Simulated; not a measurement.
TaS(NMe2)3 (C6H18N3STa). Total charge 0; singlet. Geometry PBE-D4/def2-SVP.

```xyz
29

Ta   -0.779   -0.099    0.434
S    -2.698   -0.328    1.503
N     0.718   -0.963    1.447
C     2.095   -0.538    1.267
C     0.573   -1.990    2.469
H     2.525   -0.118    2.208
H     2.177    0.250    0.489
H     2.749   -1.387    0.954
H    -0.489   -2.274    2.587
H     1.155   -2.906    2.205
H     0.948   -1.633    3.459
N    -0.319    1.837    0.194
C     0.555    2.279   -0.878
C    -0.848    2.940    0.984
H     0.026    2.960   -1.588
H     0.936    1.421   -1.470
H     1.440    2.835   -0.484
H    -1.522    2.563    1.776
H    -0.026    3.519    1.468
H    -1.427    3.653    0.349
N    -0.859   -0.938   -1.384
C    -2.076   -1.216   -2.134
C     0.339   -1.398   -2.062
H    -2.063   -0.704   -3.126
H    -2.966   -0.870   -1.575
H    -2.193   -2.309   -2.327
H     1.251   -1.180   -1.467
H     0.316   -2.501   -2.238
H     0.462   -0.907   -3.058
```

In the def2 sets Ta takes a core potential; there is no spin–orbit coupling. B3LYP takes the VWN-RPA correlation. Single mean-field runs in def2-TZVP are fitted with def2-universal-jkfit.

(1) Estimate the orbital energies around the gap (eV) with HF/def2-TZVP, PBE-D4/def2-TZVP, r2SCAN-D4/def2-TZVP, B3LYP-D4/def2-TZVP, PBE0-D4/def2-SVP.

Answers

(1) 
```tsv
orbital	HF/def2-TZVP	PBE-D4/def2-TZVP	r2SCAN-D4/def2-TZVP	B3LYP-D4/def2-TZVP	PBE0-D4/def2-SVP
HOMO−9	-14.08	-8.96	-9.31	-10.21	-10.41
HOMO−8	-13.29	-8.23	-8.54	-9.44	-9.66
HOMO−7	-13.27	-8.19	-8.53	-9.41	-9.64
HOMO−6	-13.26	-8.19	-8.53	-9.41	-9.64
HOMO−5	-10.75	-6.55	-6.86	-7.55	-7.80
HOMO−4	-10.43	-6.03	-6.27	-7.07	-7.27
HOMO−3	-10.42	-6.02	-6.27	-7.06	-7.26
HOMO−2	-9.19	-5.43	-5.67	-6.34	-6.50
HOMO−1	-9.11	-5.42	-5.66	-6.34	-6.50
HOMO	-9.11	-4.96	-5.18	-5.96	-6.09
LUMO	2.79	-1.43	-1.31	-0.84	-0.55
LUMO+1	2.89	-1.42	-1.29	-0.82	-0.53
LUMO+2	2.90	-0.99	-0.85	-0.44	-0.07
LUMO+3	2.94	-0.40	0.03	0.09	0.69
LUMO+4	3.59	-0.20	0.04	0.36	0.79
LUMO+5	3.59	-0.20	0.08	0.36	0.80
```

Time and hardware: 5 timed runs behind this (inputs of 29 atoms) took 6.5 to 15 s of wall time each (median 9.5 s), on one NVIDIA H100 GPU, with 2 threads of AMD EPYC 7R13. Of these: B3LYP-D4/def2-TZVP single point, 6.5 s; r2SCAN-D4/def2-TZVP single point, 8 s; PBE0-D4/def2-SVP single point, 9.5 s; PBE-D4/def2-TZVP single point, 15 s. Launch command: `dft run in.yaml --threads 2 --pin off --events-out ev --progress --plain --max-ram 32768MiB --backend cuda --devices 0, --max-vram 18GiB`. Each time covers all that its run computed. The hosts and some GPUs were shared with other jobs. The program was a development build.
